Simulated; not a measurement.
A geometry optimisation was started from the structure below. H6S2Si2 (intended: SMILES [SiH3]SS[SiH3]), positions of Si1 and S2 exchanged.

```xyz
10

Si     0.5151     0.3942    -1.5729
S      1.9646    -0.2830    -0.1385
S     -0.4649     1.6304    -0.1425
Si    -1.9679     0.1470     0.2538
H      2.7158     0.8691     0.3817
H      2.8942    -1.2183    -0.7888
H      1.2850    -0.9660     0.9722
H     -2.6980    -0.1555    -0.9863
H     -2.9080     0.6619     1.2603
H     -1.3358    -1.0797     0.7611
```
Charge 0, spin multiplicity 1.

Q: Describe the outcome of relaxing it with PBE0/def2-TZVP, restricted as run.

A: After 57 energy evaluations the energy has fallen by 109.6 kcal/mol and it rearranges. Against the start: No longer counted as bonds: S2–H6 (1.47 → 2.74 Å). Newly counted as bonds: Si1–H6 (2.98 → 1.52 Å). The end point (C1): minimum.

Final geometry:
```xyz
10

Si     0.7994    -0.3204    -1.4540
S      2.4153    -0.7925     0.3569
S     -0.2233     1.3444    -0.4487
Si    -1.9276     0.2358     0.1849
H      2.4578     0.3763     1.0248
H      1.9265     0.5605    -1.9729
H      1.5699    -1.3434     1.2446
H     -2.6660    -0.3456    -0.9645
H     -2.8177     1.1613     0.9329
H     -1.5342    -0.8762     1.0960
```

Another start of this set ends 19.8 kcal/mol lower at this level (the intended structure, SMILES [SiH3]SS[SiH3]; C2). On the way the run lingered on a plateau 79.0 kcal/mol above its end. Bonds are judged by distance (1.2 times the sum of covalent radii, 1.32 for bridging hydrogen, 1.5 where pieces are held stiffly; atoms across a flat four-ring of two O, N, S or halogen bridges, and doubly bridged s-block atoms, are not joined).
